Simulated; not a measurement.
```yaml
crystal:
  periodic: [false, false, false]
  atoms:
    - {symbol: La, position_ang: [0.000814, 0.000321, 0.061857]}
    - {symbol: N, position_ang: [2.431771, -0.195848, 0.066541]}
    - {symbol: Si, position_ang: [3.339522, 1.121814, 0.767429]}
    - {symbol: Si, position_ang: [3.054018, -1.644104, -0.686716]}
    - {symbol: H, position_ang: [4.250225, 0.669315, 1.882990]}
    - {symbol: H, position_ang: [2.338568, 2.106101, 1.330262]}
    - {symbol: H, position_ang: [4.184855, 1.841608, -0.258365]}
    - {symbol: H, position_ang: [3.982413, -1.356823, -1.842371]}
    - {symbol: H, position_ang: [1.856465, -2.410507, -1.208103]}
    - {symbol: H, position_ang: [3.786552, -2.531498, 0.294873]}
    - {symbol: N, position_ang: [-1.045270, 2.203512, -0.012199]}
    - {symbol: Si, position_ang: [-2.640074, 2.345413, 0.686124]}
    - {symbol: Si, position_ang: [-0.106087, 3.446946, -0.801659]}
    - {symbol: H, position_ang: [-2.708111, 3.392751, 1.770899]}
    - {symbol: H, position_ang: [-2.983987, 1.001341, 1.289095]}
    - {symbol: H, position_ang: [-3.689168, 2.680140, -0.349358]}
    - {symbol: H, position_ang: [-0.818785, 4.064760, -1.980881]}
    - {symbol: H, position_ang: [1.162528, 2.785251, -1.296818]}
    - {symbol: H, position_ang: [0.285482, 4.558748, 0.145967]}
    - {symbol: N, position_ang: [-1.388655, -2.005282, 0.048249]}
    - {symbol: Si, position_ang: [-2.927451, -1.833889, -0.760113]}
    - {symbol: Si, position_ang: [-0.721084, -3.435928, 0.795492]}
    - {symbol: H, position_ang: [-3.100799, -2.796121, -1.910728]}
    - {symbol: H, position_ang: [-2.978264, -0.420681, -1.301420]}
    - {symbol: H, position_ang: [-4.094743, -2.016211, 0.184327]}
    - {symbol: H, position_ang: [-1.601963, -3.982220, 1.892681]}
    - {symbol: H, position_ang: [0.611199, -3.045093, 1.395934]}
    - {symbol: H, position_ang: [-0.479985, -4.543835, -0.203996]}
basis:
  gaussian: {orbitals: def2-TZVP, initial_orbitals: start.molden}
magnetization: {spin_polarized: true, initial_magnetization: 2}
hamiltonian: {xc: pbe0, dispersion: d4}
scf: {omitted_lower_state_checks: [starts]}
output: {orbitals: {seedname: orbitals}}
```

The file start.molden holds the orbitals of an earlier run on this structure, at another level or in another basis.

```sh
$ dft run in.yaml --threads 4 --pin off --events-out ev --progress --plain --max-ram 6963MiB
```

(1) Does this run fit into the memory that it is given?

Results:

(1) No. It has 463 basis functions, and the program plans for 8 GiB where 7 GiB are given.

Run time: the PBE0-D4/def2-TZVP single point behind this (28 atoms in its input) lasted 12 s of wall time on 4 threads of Arm Neoverse V1. The host was shared, so the time is rough. The program was a development build.
